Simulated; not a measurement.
Reactions of CH6BFOSi (`O[SiH2]CBF`).

Gas-phase electronic energies from the program, PBE0-D4/def2-TZVP geometries. CCSD(T)/CBS adds triple-zeta CCSD(T) − MP2 to the extrapolated MP2 energy (def2 sets, frozen cores). This one scheme is used for every species, atoms too. For atomizations the MP2-based limit and the directly extrapolated one differ by several kJ/mol either way, and by 10 to 25 for some Ge, Se and Sn compounds, so smaller differences from it don't rank the levels. DFT in def2-TZVPP. B3LYP here is the variant with VWN-RPA as its local correlation; programs differ in this. No spin–orbit coupling; open shells (•) take unrestricted orbitals. Spin–orbit coupling would lower the free atoms: a little for B, C, F, O, Si. Bonds to As are less sure, by a few kJ/mol each and by 10 to 20 or more in all where they break to atoms, as the def2 sets lack core-valence functions. Scalar relativity is left out up to krypton. One conformer a species, not always the lowest.

```csv
reaction,B3LYP-D4 (eV),MP2/CBS(def2) (eV),CCSD(T)/CBS(def2) (eV)
`O[SiH2]CBF` + `[F][AlH2]` → `F[BH][AlH][F]` + `C[SiH2]O`,0.70,0.79,0.71
`O[SiH2]CBF` + H₂S → `O[SiH2]CS` + `BF`,0.82,0.80,0.82
`O[SiH2]CBF` → B• + C• + F• + 6 H• + O• + Si•,43.52,44.44,43.59
`O[SiH2]CBF` → `OCBF` + `[SiH2]`,4.50,4.94,4.63
`O[SiH2]CBF` + `[AsH3]` → `O[SiH2]C[AsH2]` + `BF`,0.57,0.48,0.53
`O[SiH2]CBF` + `[CH3][Al]1[CH]=[CH]1` → `BC[SiH2]O` + `[CH3][Al]1[CH]=[C]1F`,2.08,2.22,2.16
`O[SiH2]CBF` + H₂ → `FBC[SiH3]` + H₂O,0.77,0.82,0.75
`O[SiH2]CBF` → `CBF` + `O[SiH]`,1.97,2.25,2.07
`O[SiH2]CBF` → `B[Si](C)(O)F`,0.45,0.45,0.41
`O[SiH2]CBF` + `N=CO` → `O/C=N/BF` + `C[SiH2]O`,-0.78,-0.68,-0.66
```

Largest T1 diagnostic: 0.016, for `O[SiH]`.

Wall-clock times of runs on species here (2 to 11 atoms): PBE0-D4/def2-TZVPP single point (22 runs), 0.05 to 4 s each; PBE0-D4/def2-TZVP vibrational analysis (20 runs), 0.15 s to 3.1 min each. They ran on 2 to 4 threads of various AMD EPYC, Arm Neoverse and Intel Xeon processors (where recorded). Some hosts were shared with other jobs. The program was a development build.
